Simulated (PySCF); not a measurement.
Trend along the halogens: MGe cations

CCSD(T) with double-zeta basis sets in PySCF, for the lowest determinant that a PBE0 search found; no spin–orbit coupling. De refers to high-spin ground-configuration atoms (the charge goes to the atom of lower measured ionisation energy or higher electron affinity, which is not always the lowest computed limit).

```
 M               basis  reference, frozen orbitals  charged atom  state (unpaired electrons)  Re (Å)  ωe (cm⁻¹)  De (eV)
 F  cc-pVDZ-PP/cc-pVDZ                      RHF, 5           Ge+      singlet (closed shell)   1.712        789     5.07
Cl            def2-SVP                     RHF, 14           Ge+      singlet (closed shell)   2.076        506     4.28
Br             pcseg-1                     RHF, 18           Ge+      singlet (closed shell)   2.253        356     3.84
 I            def2-SVP                     RHF, 13           Ge+      singlet (closed shell)   2.422        300     3.55
At            def2-SVP                     RHF, 13           Ge+      singlet (closed shell)   2.518        263      n/a
```

The shortest bond is that of GeF⁺ (1.712 Å), the longest that of GeAt⁺ (2.518 Å).

The rows differ in basis set, which adds steps of its own.

Down a group the atoms grow and get heavier, so bonds lengthen and wavenumbers fall; this series shows no clear exception.

Correlated steps freeze the inner cores (5 to 18 orbitals); shallow outer-core shells are correlated. Correlated levels converge slowly with the basis: in double zeta they bind strong bonds too weakly, by up to about 1 eV, and carry superposition errors of some tenths. These are scalar-relativistic numbers at best; spin–orbit coupling would shift them, the dissociation energy most. For an ion De counts to the pair picked by the measured ionisation energies or electron affinities, which need not be the lowest pair at this level. Where the molecule has an RHF reference, its open-shell atoms are computed with UHF. The CCSD T1 diagnostic is raised in GeAt⁺, a sign that a single reference may not be enough there.
